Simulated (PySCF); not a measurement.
# A ladder of Hamiltonians for Db⁹³⁺ (dubnium, charge +93)

Occupied: 1s1/2, 2s1/2, 2p1/2, 2p3/2, 3s1/2. Hartree-Fock calculated with PySCF 2.14 in an uncontracted even-tempered set (18 s from 20 bohr⁻², ratio 2.3; 17 p from 24 bohr⁻², ratio 2.3), Gaussian nucleus throughout. NR is non-relativistic, sf-X2C the spin-free one-electron X2C Hamiltonian, X2C adds the bare one-electron spin-orbit term, X2C-SNSO screens it by Boettger's factors, DC is four-component Dirac-Coulomb, and the Gaunt term is added at first order (total energies over the DC spinors, levels after relaxing the spinors in that mean field). QED terms are absent. Levels marked empty are virtual spinors of this ion; the basis has s and p functions only, so 3d, which can lie below the n = 4 levels, is absent.

```
Hamiltonian  E (hartree)  E − E(DC) (hartree)  CPU seconds
         NR  -22184.3222            4062.6519         0.75
     sf-X2C  -26050.9135             196.0606         0.58
        X2C  -26229.5321              17.4420         0.57
   X2C-SNSO  -26221.3283              25.6458         0.54
         DC  -26246.9741               0.0000           27
   DC+Gaunt  -26197.4408              49.5333           47
```

| level (eV) | NR | sf-X2C | X2C | X2C-SNSO | DC | DC+Gaunt |
| --- | --- | --- | --- | --- | --- | --- |
| 1s1/2 | -142699.3 | -172260.6 | -172111.0 | -172117.9 | -172457.5 | -171656.9 |
| 2s1/2 | -33065.9 | -41943.4 | -41905.1 | -41906.9 | -41970.5 | -41868.1 |
| 2p1/2 | -32489.4 | -35105.0 | -41187.7 | -41015.3 | -41087.5 | -40914.5 |
| 2p3/2 | -32489.4 | -35105.0 | -33243.8 | -33275.7 | -33309.2 | -33214.8 |
| 3s1/2 | -14087.5 | -16911.8 | -16904.8 | -16905.1 | -16920.7 | -16892.7 |
| 3p1/2 (empty) | -13744.0 | -14820.0 | -16471.1 | -16425.9 | -16445.2 | -16401.1 |
| 3p3/2 (empty) | -13744.0 | -14820.0 | -14292.8 | -14301.9 | -14309.6 | -14284.7 |
| 4s1/2 (empty) | -7692.9 | -8881.3 | -8878.6 | -8878.7 | -8884.6 | -8874.1 |

```
interval (eV)      sf-X2C   X2C  X2C-SNSO    DC  DC+Gaunt
2p3/2 − 2p1/2  -1.231e-09  7944      7740  7778      7700
3p3/2 − 3p1/2  -1.745e-09  2178      2124  2136      2116
```

Weight of the small component: 1s1/2 0.175, 2s1/2 0.0433, 2p1/2 0.0434, 2p3/2 0.0347, 3s1/2 0.0170, 3p1/2 0.0169, 3p3/2 0.0145, 4s1/2 0.00881.

Koopmans' value for the highest occupied level at DC+Gaunt: 16892.7 eV, against an ionisation energy of 16900 ± 400 eV (theoretical estimate listed by NIST; NIST Atomic Spectra Database, ionization energies); the former lacks relaxation, correlation, QED and recoil.

The whole ladder took 83 s of wall time on 1 thread of Intel(R) Xeon(R) Platinum 8375C CPU @ 2.90GHz (shared host), launched as `OMP_NUM_THREADS=1 python relrun2.py TASK.json OUT` (a driver that calls PySCF for each Hamiltonian).
